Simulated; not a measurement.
Reaction (formal exchange of groups at a C–N bond): `NCO[SiH2]Cl` + SiH₄ → `[SiH3]CO[SiH2]Cl` + NH₃

Gas-phase electronic energies from the program, PBE0-D4/def2-TZVP geometries. CCSD(T)/CBS is the MP2 limit (def2-TZVPP, def2-QZVPP) plus CCSD(T) − MP2 in def2-TZVPP, frozen cores. This one scheme is used for every species. DFT in def2-TZVPP. B3LYP here is the variant with VWN-RPA as its local correlation; programs differ in this. One conformer a species, not always the lowest.

```tsv
level	ΔE (kJ/mol)
B3LYP-D4	-19.3
ωB97X-V	-16.4
ωB97M-V	-20.3
PBE0	-16.2
```

Problem. What does CCSD(T)/CBS give? (Estimate.)

Solution. Computed: -23.9 kJ/mol. The listed levels differ from it by 4.6, 7.5, 3.6, 7.7 kJ/mol.

Largest T1 diagnostic among the species: 0.011.

In def2-TZVPP, CCSD(T) changes the Hartree–Fock value by −10.0 kJ/mol (the triples alone add −0.5 kJ/mol) and MP2 changes it by −12.9 kJ/mol. The D4 term adds −4.1 kJ/mol with B3LYP and −2.4 kJ/mol with PBE0; it sums over pairs of atoms, weighted by their polarisabilities, and B3LYP, whose exchange is more repulsive, gets the larger term.

CCSD(T)/CBS has its own doubt, a few kJ/mol and more with outer-core shells, so smaller differences from it don't rank the levels.

Wall times of runs on species here (4 to 12 atoms): B97M-V/def2-TZVPP single point (3 runs), 1.2 to 9.5 s each; CCSD(T)/def2-TZVPP single point (4 runs), 1 s to 5.1 min each. They ran on 2 to 4 threads of AMD EPYC 7R13 or Arm Neoverse V1 (where recorded). Some hosts were shared, so the times are rough. The program was a development build.
